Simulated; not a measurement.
One change: `BC(=O)C=S` becomes `BC(=O)N=C`.

PBE0-D4/def2-TZVP geometries, multiplicity 1. Each molecule was computed in one conformer, which needn't be the lowest.

| property | `BC(=O)C=S` |
| --- | --- |
| ideal-gas entropy at 298 K and 1 bar (rigid rotor, harmonic PBE0-D4/def2-TZVP) / J/(mol·K) | 321 |
| HOMO–LUMO gap (ωB97M-V/def2-TZVPP) / eV | 8.23 |
| HOMO–LUMO gap (PBE/def2-TZVPP) / eV | 1.66 |
| LUMO energy (B3LYP/def2-TZVPP) / eV | -3.77 |
| zero-point energy (PBE0-D4/def2-TZVP) / kJ/mol | 121.8 |
| size of the dipole moment (PBE/def2-TZVPP) / D | 1.95 |

What does the change do to each property? (Best estimate.)

The calculation gave: 
```
                                                                                  property  `BC(=O)N=C`  shift
ideal-gas entropy at 298 K and 1 bar (rigid rotor, harmonic PBE0-D4/def2-TZVP) / J/(mol·K)          304    -17
                                                   HOMO–LUMO gap (ωB97M-V/def2-TZVPP) / eV        10.69   2.46
                                                       HOMO–LUMO gap (PBE/def2-TZVPP) / eV         3.86   2.20
                                                       LUMO energy (B3LYP/def2-TZVPP) / eV        -2.20   1.57
                                            zero-point energy (PBE0-D4/def2-TZVP) / kJ/mol        161.5   39.7
                                            size of the dipole moment (PBE/def2-TZVPP) / D         4.15   2.20
```

With PBE0 the HOMO falls by 0.74 eV and the LUMO rises by 1.64 eV, so the gap widens by about 2.38 eV. PBE moves the HOMO by -0.73 eV and ωB97M-V by -0.79 eV. The zero-point energy changes by 39.7 kJ/mol with +3 modes. Dipoles are sizes alone; their direction can turn.

B3LYP here is the variant with VWN-RPA as its local correlation; programs differ in this.

Positive LUMOs are unbound, so they and the gaps depend on the basis.

Wall-clock times of runs on species here (8 to 9 atoms): PBE0-D4/def2-TZVPP single point (2 runs), 2.6 to 2.9 s each; B97M-V/def2-TZVPP single point (2 runs), 8 to 8.5 s each; wB97M-V/def2-TZVPP single point (2 runs), 11 s each; PBE0-D4/def2-TZVP relaxation (2 runs), 44 to 45 s each; PBE0-D4/def2-TZVP vibrational analysis (2 runs), 1.9 to 2 min each. They ran on 2 threads of AMD EPYC 7B13 or Arm Neoverse V2. The hosts were shared, so the times are rough. The program was a development build.
